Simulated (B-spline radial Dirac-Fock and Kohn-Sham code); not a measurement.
ΔSCF core binding energies without Breit or QED terms, calculated with a B-spline atomic structure program.

A sound run for the Rn atom, 1s2 2s2 2p6 3s2 3p6 3d10 4s2 4p6 4d10 4f14 5s2 5p6 5d10 6s2 6p6: The ground state converged in 11 iterations, with total energy -23601.87330 Ha, virial ratio 1.84456 and highest orbital energy -10.45 eV. ΔSCF binding energies: K (1s) 98979.7 eV, L3 (2p3/2) 14663.6 eV, M5 (3d5/2) 2896.9 eV.

A second run, with one unsound setting: The ground state converged in 10 iterations, with total energy -18768.27735 Ha, virial ratio 1.26591 and highest orbital energy -9.58 eV. ΔSCF binding energies: K (1s) 71649.7 eV, L3 (2p3/2) 10199.8 eV, M5 (3d5/2) 4353.1 eV.

```
iter   energy (Ha)        error
   1   -18709.15069465  3.42e+01
   2   -18767.98036452  2.50e+00
   3   -18768.16484369  1.17e+00
   4   -18768.23423051  5.50e-01
   5   -18768.27508252  3.12e-02
   6   -18768.27713233  2.67e-03
   7   -18768.27734449  6.18e-04
   8   -18768.27735432  4.30e-05
   9   -18768.27735435  6.30e-06
  10   -18768.27735435  4.50e-07
```

Q: Which fault fits the second run best?
A. tolerance below the noise
B. too few iterations
C. overfilled shell
D. mesh too coarse

A: D. The input had h = 2.0: h is too large to resolve the orbitals.
